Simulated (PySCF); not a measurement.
Geometries of 6 isomers of C2H8BN, from PySCF 2.14.0, PBE0-D3(BJ)/def2-SVP geometry optimisation, gas phase. One conformer each, no zero-point energy, no frequencies.

**Question.** Which is lowest in electronic energy at this level?
A.
```xyz
12
angstrom
C     -1.680   -0.036   -0.068
C     -0.307   -0.627    0.252
B      0.881    0.116   -0.476
N      1.989    0.609    0.209
H     -1.868   -0.027   -1.153
H     -2.498   -0.602    0.405
H     -1.763    1.007    0.280
H     -0.284   -1.679   -0.091
H     -0.151   -0.664    1.345
H      0.857    0.279   -1.681
H      2.762    1.074   -0.247
H      2.099    0.525    1.212
```
B.
```xyz
12
angstrom
B     -0.537    1.213   -0.130
N      0.205    0.199   -0.727
C      1.647    0.128   -0.659
C     -0.392   -0.884   -1.472
H     -1.742    1.198   -0.233
H      0.043    2.084    0.479
H      1.977   -0.812   -0.181
H      2.038    0.972   -0.077
H      2.095    0.158   -1.668
H     -1.484   -0.777   -1.483
H     -0.029   -0.898   -2.515
H     -0.140   -1.862   -1.024
```
C.
```xyz
12
angstrom
C      1.449   -0.344    0.193
B     -0.034    0.192    0.042
C     -1.242   -0.821   -0.114
N     -0.278    1.570    0.044
H      1.530   -1.028    1.055
H      1.730   -0.941   -0.691
H      2.205    0.448    0.318
H     -1.306   -1.480    0.769
H     -2.223   -0.338   -0.244
H     -1.077   -1.489   -0.976
H     -1.204    1.966   -0.050
H      0.452    2.262    0.147
```
D.
```xyz
12
angstrom
C      2.338    0.253   -0.020
B      0.849    0.119    0.473
N     -0.234    0.222   -0.398
C     -1.633    0.126   -0.068
H      2.446    0.434   -1.102
H      2.844    1.075    0.515
H      2.907   -0.659    0.231
H      0.595   -0.081    1.646
H     -0.052    0.391   -1.382
H     -2.132   -0.692   -0.615
H     -1.740   -0.073    1.007
H     -2.178    1.059   -0.295
```
E.
```xyz
12
angstrom
B      1.844    0.532    0.696
N      0.591    0.717    0.130
C     -0.184   -0.239   -0.631
C     -1.508   -0.588    0.028
H      2.402   -0.534    0.555
H      2.345    1.442    1.315
H      0.123    1.608    0.258
H     -0.368    0.152   -1.649
H      0.432   -1.142   -0.751
H     -2.074   -1.306   -0.585
H     -1.346   -1.032    1.021
H     -2.139    0.306    0.158
```
F.
```xyz
12
angstrom
C      1.903    0.103    0.073
C      0.691   -0.243    0.526
B     -0.602   -0.468   -0.381
N     -1.644    0.756   -0.029
H      2.080    0.252   -0.999
H      2.774    0.228    0.729
H      0.613   -0.390    1.618
H     -1.236   -1.486   -0.111
H     -0.388   -0.347   -1.584
H     -2.502    0.675   -0.575
H     -1.213    1.658   -0.239
H     -1.899    0.759    0.960
```

**Answer.** C. That is aminodimethylborane (`CB(C)N`), 12.9 kcal/mol below the next.

```json
{"SMILES": "CB(C)N", "atoms numbered as above": "[CH3:1][B:2]([CH3:3])[NH2:4]", "E (Eh)": "-160.38515", "relative (kcal/mol)": "0.0", "relative (kJ/mol)": "0.0", "dipole (D)": "1.44"}
{"SMILES": "CCBN", "atoms numbered as above": "[CH3:1][CH2:2][BH:3][NH2:4]", "E (Eh)": "-160.36455", "relative (kcal/mol)": "12.9", "relative (kJ/mol)": "54.1", "dipole (D)": "1.86"}
{"SMILES": "CBNC", "atoms numbered as above": "[CH3:1][BH:2][NH:3][CH3:4]", "E (Eh)": "-160.35932", "relative (kcal/mol)": "16.2", "relative (kJ/mol)": "67.8", "dipole (D)": "1.73"}
{"SMILES": "BNCC", "atoms numbered as above": "[BH2:1][NH:2][CH2:3][CH3:4]", "E (Eh)": "-160.34521", "relative (kcal/mol)": "25.1", "relative (kJ/mol)": "104.9", "dipole (D)": "2.25"}
{"SMILES": "BN(C)C", "atoms numbered as above": "[BH2:1][N:2]([CH3:3])[CH3:4]", "E (Eh)": "-160.33450", "relative (kcal/mol)": "31.8", "relative (kJ/mol)": "133.0", "dipole (D)": "2.13"}
{"SMILES": "C=C[BH2-][NH3+]", "atoms numbered as above": "[CH2:1]=[CH:2][BH2-:3][NH3+:4]", "E (Eh)": "-160.30038", "relative (kcal/mol)": "53.2", "relative (kJ/mol)": "222.6", "dipole (D)": "5.59"}
```

Run times: 6 timed runs behind this (PBE0-D3(BJ)/def2-SVP geometry optimisation; inputs of 12 atoms) took 16 to 44 s of wall time each (median 23 s), on one thread of various Arm Neoverse and Intel Xeon processors (where recorded). Some hosts were shared, so the times are rough.
